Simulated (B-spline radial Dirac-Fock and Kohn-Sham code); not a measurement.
Method: configuration-average Dirac-Fock orbitals. Computed with a radial finite-basis atomic code.

**Question.** This computed X-ray form factor belongs to an atom or ion in its tabulated ground configuration. Which?

```
sin θ/λ (Å⁻¹)      f₀
         0.03  17.996
         0.06  17.983
         0.16  17.880
          0.2  17.813
         0.32  17.526
         0.63  16.270
         1.26  12.479
         2.51   6.947
         3.97   4.773
```

**Answer.** Pr⁴¹⁺, with 18 electrons in [Ne] 3s2 3p6. f₀ tends to the number of electrons as s goes to zero, which the first rows give only roughly, and the rate of fall reflects the nuclear charge, 59.

**Question.** This computed X-ray form factor belongs to an atom or ion in its tabulated ground configuration. Which?

```
sin θ/λ (Å⁻¹)     f₀
         0.05  6.999
         0.45  6.950
          0.7  6.881
          0.9  6.804
          1.2  6.658
          1.6  6.408
            2  6.108
          3.5  4.741
            5  3.434
```

**Answer.** Lu⁶⁴⁺, with 7 electrons in [He] 2s2 2p3. f₀ tends to the number of electrons as s goes to zero, which the first rows give only roughly, and the rate of fall reflects the nuclear charge, 71.

**Question.** This computed X-ray form factor belongs to an atom or ion in its tabulated ground configuration. Which?

```csv
sin θ/λ (Å⁻¹),f₀
0.1,4.999
0.12,4.999
0.48,4.987
0.57,4.981
0.68,4.974
0.82,4.962
1.17,4.922
1.66,4.846
2.37,4.695
```

**Answer.** Lr⁹⁸⁺, with 5 electrons in [He] 2s2 2p1. f₀ tends to the number of electrons as s goes to zero, which the first rows give only roughly, and the rate of fall reflects the nuclear charge, 103.

**Question.** This computed X-ray form factor belongs to an atom or ion in its tabulated ground configuration. Which?

| sin θ/λ (Å⁻¹) | f₀ |
| --- | --- |
| 0.14 | 21.857 |
| 0.16 | 21.814 |
| 0.23 | 21.617 |
| 0.46 | 20.527 |
| 0.93 | 16.813 |
| 1.11 | 15.175 |
| 1.57 | 11.311 |
| 1.87 | 9.350 |
| 3.15 | 5.493 |

**Answer.** La³⁵⁺, with 22 electrons in [Ar] 3d4. f₀ tends to the number of electrons as s goes to zero, which the first rows give only roughly, and the rate of fall reflects the nuclear charge, 57.

**Question.** This computed X-ray form factor belongs to an atom or ion in its tabulated ground configuration. Which?

```
sin θ/λ (Å⁻¹)     f₀
         0.05  9.980
          0.1  9.921
         0.35  9.092
          0.4  8.837
         0.45  8.561
          1.1  4.546
          1.8  2.179
          3.5  1.080
            6  0.521
```

**Answer.** Ca¹⁰⁺, with 10 electrons in [He] 2s2 2p6. f₀ tends to the number of electrons as s goes to zero, which the first rows give only roughly, and the rate of fall reflects the nuclear charge, 20.
